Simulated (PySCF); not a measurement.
# NMR parameters of Pd(AsH3)2(CO)2

Pd(AsH3)2(CO)2, C2H6As2O2Pd, point group C1.

Bonds: Pd1-As2 2.527 Å, Pd1-As6 2.522 Å, Pd1-C10 1.948 Å, Pd1-C12 1.949 Å, C10-O11 1.142 Å, C12-O13 1.142 Å. As2 carries H3, H4, H5; As6 carries H7, H8, H9.

GIAO calculations in PySCF on the PBE0-D3(BJ)/def2-SVP structure: isolated species, scalar relativity only through the core potential, equivalent atoms averaged; basis pcSseg-1 (def2-TZVP on Pd).

Q: Give the isotropic shieldings (ppm) with B3LYP, PBE0.

A: 
| atoms | environment | B3LYP | PBE0 |
| --- | --- | --- | --- |
| As2/As6 | arsenic bonded to Pd, 3 H | 1741 | 1789 |
| O11/O13 | oxygen bonded to C | -82.1 | -81.2 |
| C10/C12 | carbon bonded to O, Pd | -22.8 | -18.8 |
| H3/H4/H5/H7/H8/H9 | hydrogen on an arsenic bonded to Pd | 28.12 | 27.95 |
| HOMO–LUMO gap (eV) | – | 5.11 | 5.55 |

Q: And the chemical shifts, against references computed in the same way?

A: 
```tsv
atoms	nucleus, reference	B3LYP	PBE0
As2/As6	⁷⁵As, AsH3	123	121
O11/O13	¹⁷O, H2O	416.1	415.8
C10/C12	¹³C, TMS	202.0	203.2
H3/H4/H5/H7/H8/H9	¹H, TMS	3.26	3.32
```

Q: Which part of the shielding of As2/As6 depends on the functional?

A: Diamagnetic: B3LYP 2875, PBE0 2875 ppm; paramagnetic: B3LYP -1134, PBE0 -1086 ppm. The diamagnetic part, set mainly by inner electrons, hardly moves; the paramagnetic part goes with low-lying magnetically allowed excitations and carries the spread.

Pd is described by an effective core potential, so it has no shielding of its own here; spin–orbit effects on the atoms bonded to it, which can be large, are absent, and the values of these neighbours are rough. Relativistic effects, spin–orbit coupling among them, are left out; they matter for As and for the light atoms bonded to it. Unscaled 17O shifts of doubly bonded oxygen tend to come out too high, by tens of ppm or more. Experimental scales use liquid or dissolved standards, which lie at an offset from isolated H2O (liquid H2O: subtract about 36 ppm).

Wall-clock times with 13 atoms in the input: B3LYP/pcSseg-1 Pd:def2-TZVP NMR shielding, 26 s; PBE0/pcSseg-1 Pd:def2-TZVP NMR shielding, 38 s. They ran on one thread of AMD EPYC 9B45. The times give a sense of scale, and aren't a controlled comparison. The hosts were shared, so the times are rough.
